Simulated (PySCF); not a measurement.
PySCF input file for Be(H)2 cation (BeH₂), SMILES [BeH2] (connectivity only; charge and spin as stated), charge +1, multiplicity 2, PBE/def2-TZVPD. Geometry optimised at PBE0-D3(BJ)/def2-TZVPD. A frequency run showed that this geometry is not a minimum. The spin state was assumed, not searched. The isomer is the one that the SMILES or the coordinates give; other isomers of the formula were not compared.

```python
import numpy as np
from pyscf import gto, scf, dft, lo
from pyscf.data import radii
from pyscf.prop.polarizability import uks as pol

mol = gto.M(
    atom='''
    Be    0.00000000    0.00000000    0.00000000
    H     0.00000000    0.00000000   -1.47397431
    H     0.00000000    0.00000000    1.47397431
    ''',
    basis='def2-TZVPD',
    charge=1,
    spin=1,
    max_memory=1600,
    verbose=4,
)
mf = dft.UKS(mol, xc='pbe').density_fit(auxbasis='def2-universal-jkfit')
mf.grids.level = 3
mf.conv_tol = 1e-10
mf.max_cycle = 100
mf.kernel()
fine, coarse = mf.grids, dft.Grids(mol).set(level=1).build(with_non0tab=True)
for _ in range(3):  # follow internal instabilities
    mf.grids = coarse
    mo, _, stable, _ = mf.stability(return_status=True, nroots=4)
    mf.grids = fine
    if stable:
        break
    mf.kernel(mf.make_rdm1(mo, mf.mo_occ))
mf.analyze()

# [left out here: the lines that compute and print the populations, bond orders and multipoles]
```

Log of the run:

```
PySCF version 2.14.0

[INPUT] verbose = 4
[INPUT] num. atoms = 3
[INPUT] num. electrons = 5
[INPUT] charge = 1
[INPUT] spin (= nelec alpha-beta = 2S) = 1
[INPUT] symmetry False subgroup None
[INPUT] Mole.unit = angstrom
[INPUT] Symbol           X                Y                Z      unit          X                Y                Z       unit  Magmom
[INPUT]  1 Be     0.000000000000   0.000000000000   0.000000000000 AA    0.000000000000   0.000000000000   0.000000000000 Bohr   0.0
[INPUT]  2 H      0.000000000000   0.000000000000  -1.473974310000 AA    0.000000000000   0.000000000000  -2.785407760545 Bohr   0.0
[INPUT]  3 H      0.000000000000   0.000000000000   1.473974310000 AA    0.000000000000   0.000000000000   2.785407760545 Bohr   0.0

nuclear repulsion = 3.05161783506254
number of shells = 20
number of NR pGTOs = 53
number of NR cGTOs = 40
basis = def2-TZVPD
ecp = {}


[settings echo left out]
init E= -15.6578231399065
  alpha nocc = 3  HOMO = -0.314656171511318  LUMO = -0.0847371670008641
  beta  nocc = 2  HOMO = -0.345079153139943  LUMO = -0.314656171511319

WARN: HOMO -0.314656171511318 >= LUMO -0.314656171511319

cycle= 1 E= -15.4317194812123  delta_E= 0.226  |g|= 0.0914  |ddm|= 0.779
  alpha nocc = 3  HOMO = -0.646518990591809  LUMO = -0.350941513113269
  beta  nocc = 2  HOMO = -0.619162069092265  LUMO = -0.585151348682835
  HOMO = -0.619162069092  LUMO = -0.585151348683  gap/eV = 0.92548
cycle= 2 E= -15.4426709166429  delta_E= -0.011  |g|= 0.0253  |ddm|= 0.329
  alpha nocc = 3  HOMO = -0.625471614932009  LUMO = -0.329785089998469
  beta  nocc = 2  HOMO = -0.593931793566378  LUMO = -0.558619664307527
  HOMO = -0.593931793566  LUMO = -0.558619664308  gap/eV = 0.96089
cycle= 3 E= -15.4432581825297  delta_E= -0.000587  |g|= 0.00461  |ddm|= 0.081
  alpha nocc = 3  HOMO = -0.624054539613696  LUMO = -0.331041032907007
  beta  nocc = 2  HOMO = -0.592109802636524  LUMO = -0.555467003710929
  HOMO = -0.592109802637  LUMO = -0.555467003711  gap/eV = 0.99710
cycle= 4 E= -15.4432937854368  delta_E= -3.56e-05  |g|= 0.00171  |ddm|= 0.0109
  alpha nocc = 3  HOMO = -0.624912676948658  LUMO = -0.331641923156473
  beta  nocc = 2  HOMO = -0.592214551318023  LUMO = -0.555306916619852
  HOMO = -0.592214551318  LUMO = -0.55530691662  gap/eV = 1.00431
cycle= 5 E= -15.443298864788  delta_E= -5.08e-06  |g|= 0.000224  |ddm|= 0.00435
  alpha nocc = 3  HOMO = -0.625011634311354  LUMO = -0.331861614436681
  beta  nocc = 2  HOMO = -0.592272599447386  LUMO = -0.555284925372496
  HOMO = -0.592272599447  LUMO = -0.555284925372  gap/eV = 1.00649
cycle= 6 E= -15.4432989949967  delta_E= -1.3e-07  |g|= 3.28e-05  |ddm|= 0.000967
  alpha nocc = 3  HOMO = -0.62501202290765  LUMO = -0.331854746117522
  beta  nocc = 2  HOMO = -0.592267276633236  LUMO = -0.555279121711781
  HOMO = -0.592267276633  LUMO = -0.555279121712  gap/eV = 1.00650
cycle= 7 E= -15.4432989963416  delta_E= -1.34e-09  |g|= 2.37e-06  |ddm|= 9.66e-05
  alpha nocc = 3  HOMO = -0.625011367587716  LUMO = -0.331854646704632
  beta  nocc = 2  HOMO = -0.592267004297693  LUMO = -0.555278712127881
  HOMO = -0.592267004298  LUMO = -0.555278712128  gap/eV = 1.00650
cycle= 8 E= -15.4432989963468  delta_E= -5.12e-12  |g|= 8.87e-08  |ddm|= 6.95e-06
  alpha nocc = 3  HOMO = -0.625011383881052  LUMO = -0.331854693889706
  beta  nocc = 2  HOMO = -0.592267043098593  LUMO = -0.555278747480505
  HOMO = -0.592267043099  LUMO = -0.555278747481  gap/eV = 1.00650
Extra cycle  E= -15.4432989963468  delta_E= 1.07e-14  |g|= 8.11e-08  |ddm|= 3.98e-07
converged SCF energy = -15.4432989963468  <S^2> = 0.75998196  2S+1 = 2.0099572
tot grids = 10032
uhf_internal: lowest eigs of H = [0.2237773  0.38436015 0.38436544 0.54416617]
<class 'pyscf.df.df_jk.DFUKS'> wavefunction is stable in the internal stability analysis
**** SCF Summaries ****
Total Energy =                         -15.443298996346755
Nuclear Repulsion Energy =               3.051617835062540
One-electron Energy =                  -24.359560480856516
Two-electron Energy =                    5.864643649447220
Two-electron Coulomb Energy =            9.054477692179281
DFT Exchange-Correlation Energy =       -3.189834042732061
HOMO-LUMO gap [eV] =                     1.006502790285674
**** MO energy ****
                             alpha | beta                alpha | beta
MO #1   energy= -4.23503676023615  | -4.23373116073476  occ= 1 | 1
MO #2   energy= -0.645270932975496 | -0.592267043098593 occ= 1 | 1
MO #3   energy= -0.625011383881052 | -0.555278747480505 occ= 1 | 0
MO #4   energy= -0.333921352566408 | -0.331854693889706 occ= 0 | 0
MO #5   energy= -0.333921352566398 | -0.331854693889704 occ= 0 | 0
MO #6   energy= -0.267795102364858 | -0.239680982382216 occ= 0 | 0
MO #7   energy= -0.144283955157459 | -0.136343925315138 occ= 0 | 0
MO #8   energy= -0.140496688585746 | -0.121476937254098 occ= 0 | 0
MO #9   energy= -0.101694746991188 | -0.0931752245441721 occ= 0 | 0
MO #10  energy= -0.101694746991184 | -0.0931752245441695 occ= 0 | 0
MO #11  energy= -0.0939495775743689 | -0.0799603489300472 occ= 0 | 0
MO #12  energy= -0.09394957757436  | -0.0799603489300419 occ= 0 | 0
MO #13  energy= -0.0473333523902078 | -0.0214153221675915 occ= 0 | 0
MO #14  energy= 0.0246222787449717 | 0.0346684704869995 occ= 0 | 0
MO #15  energy= 0.0266113129010396 | 0.0435261015118238 occ= 0 | 0
MO #16  energy= 0.045983884609366  | 0.0615044275243644 occ= 0 | 0
MO #17  energy= 0.0459838846093678 | 0.0615044275243735 occ= 0 | 0
MO #18  energy= 0.0650759905488931 | 0.0643211662587689 occ= 0 | 0
MO #19  energy= 0.0650759905488945 | 0.064321166258774  occ= 0 | 0
MO #20  energy= 0.0944080104964406 | 0.0941016861386476 occ= 0 | 0
MO #21  energy= 0.0944081838073485 | 0.0941016912415957 occ= 0 | 0
MO #22  energy= 0.111965683127343  | 0.119685057899436  occ= 0 | 0
MO #23  energy= 0.170590468810487  | 0.203393227309293  occ= 0 | 0
MO #24  energy= 0.22278527266916   | 0.246085519870652  occ= 0 | 0
MO #25  energy= 0.22278527266916   | 0.246085519870655  occ= 0 | 0
MO #26  energy= 0.29887115533572   | 0.320005647371618  occ= 0 | 0
MO #27  energy= 0.366023733060103  | 0.393049256562532  occ= 0 | 0
MO #28  energy= 0.533939328139392  | 0.562416955707246  occ= 0 | 0
MO #29  energy= 1.21886804415537   | 1.29697830698015   occ= 0 | 0
MO #30  energy= 1.21886804415537   | 1.29697830698015   occ= 0 | 0
MO #31  energy= 1.35004418597073   | 1.42586652102345   occ= 0 | 0
MO #32  energy= 1.35004418597074   | 1.42586652102346   occ= 0 | 0
MO #33  energy= 1.5694180827015    | 1.64123545842801   occ= 0 | 0
MO #34  energy= 1.6768196145514    | 1.74203188399428   occ= 0 | 0
MO #35  energy= 2.26357108059585   | 2.34264079499349   occ= 0 | 0
MO #36  energy= 2.32795144114852   | 2.40909007714131   occ= 0 | 0
MO #37  energy= 4.75320201279817   | 4.75487443226127   occ= 0 | 0
MO #38  energy= 4.75320201279818   | 4.75487443226129   occ= 0 | 0
MO #39  energy= 5.29647783217901   | 5.31502867104478   occ= 0 | 0
MO #40  energy= 7.02377252935432   | 7.02717368484643   occ= 0 | 0

To work with the spin densities directly, `use mulliken_meta_spin()` only printing them here.

 ** Mulliken spin pop alpha/beta on meta-lowdin orthogonal AOs **
 ** Mulliken Spin Density (per AO)  **
spin_pop of  0 Be 1s       -0.00002
spin_pop of  0 Be 2s       -0.09791
spin_pop of  0 Be 3s        0.00001
spin_pop of  0 Be 4s        0.00003
spin_pop of  0 Be 5s        0.00000
spin_pop of  0 Be 2px      -0.00000
spin_pop of  0 Be 2py      -0.00000
spin_pop of  0 Be 2pz       0.03795
spin_pop of  0 Be 3px       0.00000
spin_pop of  0 Be 3py       0.00000
spin_pop of  0 Be 3pz       0.02956
spin_pop of  0 Be 4px       0.00000
spin_pop of  0 Be 4py       0.00000
spin_pop of  0 Be 4pz       0.00008
spin_pop of  0 Be 5px       0.00000
spin_pop of  0 Be 5py       0.00000
spin_pop of  0 Be 5pz       0.00870
spin_pop of  0 Be 3dxy      0.00000
spin_pop of  0 Be 3dyz      0.00000
spin_pop of  0 Be 3dz^2     0.00081
spin_pop of  0 Be 3dxz     -0.00000
spin_pop of  0 Be 3dx2-y2    0.00000
spin_pop of  1 H 1s        0.49889
spin_pop of  1 H 2s        0.00099
spin_pop of  1 H 3s        0.00198
spin_pop of  1 H 2px       0.00000
spin_pop of  1 H 2py       0.00000
spin_pop of  1 H 2pz       0.00834
spin_pop of  1 H 3px       0.00000
spin_pop of  1 H 3py       0.00000
spin_pop of  1 H 3pz       0.00019
spin_pop of  2 H 1s        0.49889
spin_pop of  2 H 2s        0.00099
spin_pop of  2 H 3s        0.00198
spin_pop of  2 H 2px       0.00000
spin_pop of  2 H 2py       0.00000
spin_pop of  2 H 2pz       0.00834
spin_pop of  2 H 3px      -0.00000
spin_pop of  2 H 3py       0.00000
spin_pop of  2 H 3pz       0.00019
 ** Mulliken Spin Density (per atom)  **
spin density of  0 Be =     -0.02076
spin density of  1 H =      0.51038
spin density of  2 H =      0.51038
 ** Mulliken pop alpha/beta on meta-lowdin orthogonal AOs **
 ** Mulliken pop       alpha | beta **
pop of  0 Be 1s        0.99987 | 0.99989
pop of  0 Be 2s        0.38484 | 0.48275
pop of  0 Be 3s        0.01122 | 0.01121
pop of  0 Be 4s        0.00017 | 0.00014
pop of  0 Be 5s        0.00002 | 0.00001
pop of  0 Be 2px       0.00000 | 0.00000
pop of  0 Be 2py       0.00000 | 0.00000
pop of  0 Be 2pz       0.03795 | 0.00000
pop of  0 Be 3px       0.00000 | 0.00000
pop of  0 Be 3py       0.00000 | 0.00000
pop of  0 Be 3pz       0.02956 | 0.00000
pop of  0 Be 4px       0.00000 | 0.00000
pop of  0 Be 4py       0.00000 | 0.00000
pop of  0 Be 4pz       0.00008 | 0.00000
pop of  0 Be 5px       0.00000 | 0.00000
pop of  0 Be 5py       0.00000 | 0.00000
pop of  0 Be 5pz       0.00870 | 0.00000
pop of  0 Be 3dxy      0.00000 | 0.00000
pop of  0 Be 3dyz      0.00000 | 0.00000
pop of  0 Be 3dz^2     0.00213 | 0.00132
pop of  0 Be 3dxz      0.00000 | 0.00000
pop of  0 Be 3dx2-y2    0.00000 | 0.00000
pop of  1 H 1s        0.74843 | 0.24954
pop of  1 H 2s        0.00253 | 0.00155
pop of  1 H 3s        0.00198 | 0.00000
pop of  1 H 2px       0.00000 | 0.00000
pop of  1 H 2py       0.00000 | 0.00000
pop of  1 H 2pz       0.00958 | 0.00124
pop of  1 H 3px       0.00000 | 0.00000
pop of  1 H 3py       0.00000 | 0.00000
pop of  1 H 3pz       0.00020 | 0.00001
pop of  2 H 1s        0.74843 | 0.24954
pop of  2 H 2s        0.00253 | 0.00155
pop of  2 H 3s        0.00198 | 0.00000
pop of  2 H 2px       0.00000 | 0.00000
pop of  2 H 2py       0.00000 | 0.00000
pop of  2 H 2pz       0.00958 | 0.00124
pop of  2 H 3px       0.00000 | 0.00000
pop of  2 H 3py       0.00000 | 0.00000
pop of  2 H 3pz       0.00020 | 0.00001
In total             3.00000 | 2.00000
 [note: PySCF takes these on meta-Lowdin orbitals]
 ** Mulliken atomic charges   ( Nelec_alpha | Nelec_beta ) **
charge of  0Be =      1.03013  (     1.47455      1.49531 )
charge of  1H =     -0.01507  (     0.76272      0.25234 )
charge of  2H =     -0.01507  (     0.76272      0.25234 )

WARN: System has nonzero charge 1; the dipole moment is origin-dependent.
Location of origin: [0. 0. 0.]

Dipole moment(X, Y, Z, Debye):  0.00000, -0.00000, -0.00000
Mulliken charges [0.2152 0.3924 0.3924] spin [0.4552 0.2724 0.2724]
lowdin charges [0.7495 0.1252 0.1252] spin [0.3646 0.3177 0.3177]
meta_lowdin charges [ 1.0301 -0.0151 -0.0151] spin [-0.0208  0.5104  0.5104]
bond order Be1-H2: Mayer 0.692, Wiberg (Lowdin) 0.743
bond order Be1-H3: Mayer 0.692, Wiberg (Lowdin) 0.743
bond order H2-H3: Mayer 0.076, Wiberg (Lowdin) 0.200
dipole / D [ 0. -0. -0.] traceless quadrupole (Buckingham) / D A [[-1.4319  0.      0.    ]
 [ 0.     -1.4319 -0.    ]
 [ 0.     -0.      2.8639]]
ESP charges [0.7436 0.1282 0.1282]
Isotropic polarizability 27.8993680805
Polarizability anisotropy 41.5205182382
```

Self-consistency was reached.
